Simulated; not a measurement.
Si2+, configuration [Ne] 3s2 (the NIST ground configuration). All-electron calculation, non-relativistic Kohn-Sham, BLYP, spin-unpolarised, spherical densities, point nucleus. Program: a radial shooting solver on a logarithmic mesh with Libxc functionals.

Unscreened Slater integrals over Kohn-Sham orbitals (cm^-1). Empty in this configuration: 3p.

integral     value
F0(3s,3s)   101240
F0(3s,2p)   134280
G1(3s,2p)    10051
F0(3s,2s)   133390
G0(3s,2s)   7983.6
F0(3s,1s)   146550
G0(3s,1s)   3869.8
F0(3s,3p)    94124
G1(3s,3p)    62360
F0(2p,2p)   376410
F2(2p,2p)   172530
F0(2p,2s)   360170
G1(2p,2s)   214700
F0(2p,1s)   531220
G1(2p,1s)    72001
F0(2p,3p)   120030
F2(2p,3p)    19788
G0(2p,3p)   8305.1
G2(2p,3p)   8076.2
F0(2s,2s)   349650
F0(2s,1s)   494830
G0(2s,1s)    39644
F0(2s,3p)   118930
G1(2s,3p)   6467.5
F0(1s,1s)  1849900
F0(1s,3p)   130980
G1(1s,3p)   5755.5
F0(3p,3p)    88402
F2(3p,3p)    45162

The run behind this took 0.05 s of wall time on one thread (processor not recorded).
